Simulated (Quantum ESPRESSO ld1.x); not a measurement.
Values are calculated unless marked as measured or tabulated.
Ne X, 1 electrons, occupied as 1s1.

Level of theory: non-relativistic Kohn-Sham, LDA (Slater exchange, Perdew-Wang correlation), spin-polarised, spherical densities, point nucleus; open shells are filled with parallel spins first (ld1.x of Quantum ESPRESSO 7.5).

Energy parts (eV):
total: -1349.87
kinetic: 1348.89
electron-nucleus: -2709.42
Hartree: 84.57
exchange-correlation: -73.91

Orbitals (lengths in bohr, moments of r in powers of bohr; <r^-3> diverges for s and p1/2):
orbital  occ.  eigenvalue (eV)  <r^-3>
1s up       1         -1289.60       -
1s down     0         -1204.13       -

The highest occupied level is 1s up at -1289.6 eV. The density falls to 0.001 e/bohr^3 at r = 0.64 bohr.

Timing: the run behind this needed 0.54 s (wall time) on one thread (processor not recorded).
